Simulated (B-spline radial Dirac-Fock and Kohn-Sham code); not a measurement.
**Form factor and incoherent scattering function of Cf⁵⁸⁺**

System: the Cf⁵⁸⁺ ion in the configuration [Kr] 4d4.

Level of theory: Dirac-Fock orbitals of the configuration average with a finite nucleus; a radial finite-basis atomic code. f₀ is the Fourier transform of the spherical electron density, S the Waller-Hartree incoherent function, and s = sin θ/λ.

| s (Å⁻¹) | f₀ | S |
| --- | --- | --- |
| 0 | 40.000 | 0.000 |
| 0.03 | 39.990 | 0.009 |
| 0.04 | 39.983 | 0.015 |
| 0.05 | 39.973 | 0.024 |
| 0.06 | 39.962 | 0.034 |
| 0.08 | 39.932 | 0.061 |
| 0.1 | 39.894 | 0.095 |
| 0.13 | 39.821 | 0.160 |
| 0.16 | 39.730 | 0.242 |
| 0.21 | 39.536 | 0.415 |
| 0.26 | 39.293 | 0.630 |
| 0.34 | 38.804 | 1.059 |
| 0.43 | 38.116 | 1.652 |
| 0.55 | 36.995 | 2.596 |
| 0.69 | 35.445 | 3.859 |
| 0.88 | 33.043 | 5.728 |
| 1.12 | 29.775 | 8.141 |
| 1.43 | 25.645 | 11.095 |
| 1.82 | 21.224 | 14.400 |
| 2.31 | 17.214 | 17.903 |
| 2.94 | 13.840 | 21.403 |
| 3.74 | 10.716 | 24.704 |
| 4.75 | 7.721 | 27.920 |

f₀ starts at the number of electrons, 40, and has fallen to half at s ≈ 1.97 Å⁻¹. The sum of ⟨r²⟩ over the electrons is 1.441 bohr².

Values without a named source are computed, but for edge energies of neutral atoms, which are taken from tables.
